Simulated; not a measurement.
Polarisability of the astatine ion At5+, [Hg], at imaginary frequency. All-electron calculation, non-relativistic Kohn-Sham, LDA (Slater exchange, VWN5 correlation), spin-polarised, spherical densities, point nucleus; relativity is left out, which matters for an element this heavy. Program: a radial shooting solver on a logarithmic mesh with Libxc functionals. Response by self-consistent Sternheimer equations with the Hartree and adiabatic LDA kernel.

w (hartree),alpha1(iw) (bohr^3),alpha2(iw) (bohr^5)
0.00266,8.419,19.42
0.0143,8.414,19.42
0.0360,8.384,19.40
0.0697,8.287,19.34
0.118,8.054,19.19
0.186,7.583,18.85
0.280,6.782,18.18
0.413,5.662,16.93
0.605,4.402,14.83
0.892,3.250,11.78
1.35,2.318,8.184
2.12,1.551,4.895
3.59,0.8766,2.477
6.94,0.3594,0.9390
17.5,0.09162,0.1899

Static values: alpha1 = 8.419 bohr^3 (1.248 angstrom^3; uncoupled 16.43), alpha2 = 19.42 bohr^5, alpha3 = 94.92 bohr^7. C6 = 39.20, C8 = 562.6, triple-dipole C9 = 215.3 atomic units. One-pole (London) frequency 4 C6 / (3 alpha1^2) = 0.737 hartree, against 2.294 for minus the highest occupied eigenvalue. The dipole shielding factor is 0.941, as the force sum rule N/Z = 0.941 demands.

Timing: the calculation behind this took 1.8 s on one thread (processor not recorded).
